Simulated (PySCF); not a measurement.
**Correlation energy of Po⁴⁹⁺ (polonium, charge +49)**

Starting occupation: [Ar] 3d10 4s2 4p5, 4p1/2 with m_j = +1/2, 4p3/2 with m_j = -3/2, -1/2, +1/2, +3/2. Computed with PySCF 2.14 in an even-tempered Gaussian basis (16 s from 7.1 bohr⁻², ratio 2.8; 14 p from 9.3 bohr⁻², ratio 2.8; 8 d from 16 bohr⁻², ratio 2.8; 4 f from 42 bohr⁻², ratio 3), with X2C-1e with screened-nucleus spin-orbit coupling, Gaussian nucleus. Frozen: [Ne]; 25 electrons correlated; the 78 highest virtual spinors left out.

MP2 pair energies summed by pair of shells (mhartree):

| pair | energy | share (%) |
| --- | --- | --- |
| 3d3/2-3d5/2 | -183.38 | 17.1 |
| 3d5/2-3d5/2 | -129.52 | 12.0 |
| 4p3/2-4p3/2 | -105.74 | 9.8 |
| 3d5/2-4p3/2 | -70.15 | 6.5 |
| 3d3/2-3d3/2 | -56.61 | 5.3 |
| 3d5/2-3p3/2 | -51.78 | 4.8 |
| 4p1/2-4p3/2 | -45.84 | 4.3 |
| 3d3/2-4p3/2 | -45.68 | 4.2 |
| 4p3/2-4s1/2 | -37.35 | 3.5 |
| 3d3/2-3p3/2 | -35.61 | 3.3 |
| 3d5/2-3p1/2 | -28.07 | 2.6 |
| 3d5/2-4s1/2 | -25.03 | 2.3 |
| 3d5/2-4p1/2 | -21.06 | 2.0 |
| 3p1/2-3p3/2 | -20.50 | 1.9 |
| 3d5/2-3s1/2 | -20.37 | 1.9 |
| 3p3/2-4p3/2 | -20.08 | 1.9 |
| 3p3/2-3p3/2 | -19.88 | 1.8 |
| 3d3/2-3p1/2 | -18.59 | 1.7 |
| 3d3/2-4s1/2 | -16.82 | 1.6 |
| 4p1/2-4s1/2 | -14.88 | 1.4 |
| 3d3/2-3s1/2 | -14.09 | 1.3 |
| 3d3/2-4p1/2 | -13.46 | 1.3 |
| 3p3/2-4s1/2 | -11.46 | 1.1 |
| 3p1/2-4p3/2 | -10.21 | 0.9 |
| 3p3/2-3s1/2 | -10.08 | 0.9 |
| 4s1/2-4s1/2 | -9.41 | 0.9 |
| 3p3/2-4p1/2 | -6.28 | 0.6 |
| 3p1/2-3s1/2 | -6.06 | 0.6 |
| 3p1/2-3p1/2 | -5.63 | 0.5 |
| 3s1/2-4p3/2 | -5.59 | 0.5 |

Total MP2 correlation energy: -1075.4 mhartree.

At this charge the one-electron X2C treatment keeps the bare 1/r₁₂, with no two-electron picture change or Breit term. The effect here is smaller than on the frozen 1s shell.
